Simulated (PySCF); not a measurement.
**What settings do to a single point of Dy(BH4)3**

The sound run of Dy(BH4)3 (singlet in the valence; each metal's 4f electrons, 9 of them, lie in its core potential, out of spins and levels) uses PySCF 2.14.0, RKS B3LYP, Dy lcecp-1-SVP with ECP55, B def2-SVP, H def2-SVP; non-relativistic Hamiltonian with scalar-relativistic core potentials where named; density fitting; no spin-orbit coupling, grid (50, 194), threshold 1e-8 Eh and 55 cycles, at the relaxed geometry:

```xyz
16

Dy    0.0000    0.0000    0.0000
B     2.4610    0.0156    0.0000
H     3.6633   -0.0194    0.0000
H     1.9502   -0.5652    0.9968
H     1.9502   -0.5652   -0.9968
H     1.9887    1.1697    0.0000
B    -1.2440    2.1235    0.0000
H    -1.8148    3.1822    0.0000
H    -0.4856    1.9715    0.9968
H    -0.4856    1.9715   -0.9968
H    -2.0073    1.1375    0.0000
B    -1.2170   -2.1391    0.0000
H    -1.8485   -3.1627    0.0000
H    -1.4646   -1.4063    0.9968
H    -1.4646   -1.4063   -0.9968
H     0.0186   -2.3071    0.0000
```

There Dy1 has a Mulliken charge of 0.44 e and the dipole about the centre of mass is 0.00 D. Each run below changes one thing and starts from free metal ions and neutral atoms unless it says otherwise; with 55 cycles, smearing, a level shift and second-order steps follow where DIIS fails, and their cycles count. Energy shifts count from the sound run. On f atoms grids over 110 angular points are at least (60, 302).

```tsv
change	outcome	cycles	energy shift (eV)	largest force component (eV/Å)	charge on Dy1 (e)	dipole about the centre of mass (D)
start from a density of up to 30 smeared cycles (not counted)	converged	6	0.0000	0.02	0.43	0.00
charge changed by +1, spin kept, limit 72 cycles	refused	–	–	–	–	–
```

**Question.** One further run converged with energy shift (eV) 0.63, largest force component (eV/Å) 1.26, charge on Dy1 (e) 0.61, dipole about the centre of mass (D) 0.00. Which change was it?
A. spin (2S) set to 8, limit 69 cycles
B. all coordinates × 1.05
C. grid (30, 86)

**Answer.** B.

**Question.** And the other changes listed?

**Answer.** 
```json
{"change": "spin (2S) set to 8, limit 69 cycles", "outcome": "not converged", "cycles": "69", "energy shift (eV)": "–", "largest force component (eV/Å)": "–", "charge on Dy1 (e)": "–", "dipole about the centre of mass (D)": "–"}
{"change": "grid (30, 86)", "outcome": "converged", "cycles": "8", "energy shift (eV)": "-0.0214", "largest force component (eV/Å)": "0.04", "charge on Dy1 (e)": "0.44", "dipole about the centre of mass (D)": "0.01"}
```

Forces carry noise of the integration grid, about 0.01 to 0.03 eV/Å.

An lcecp potential fixes the number of 4f electrons, so in runs with it no electron can move into or out of that shell.

Cost: 6 of the runs behind this (PySCF; inputs of 16 atoms; 1 unconverged or failed) lasted 3.4 to 34 s of wall time each (median 12 s), on 4 threads of Arm Neoverse V1. The hosts were shared, so the times are rough.
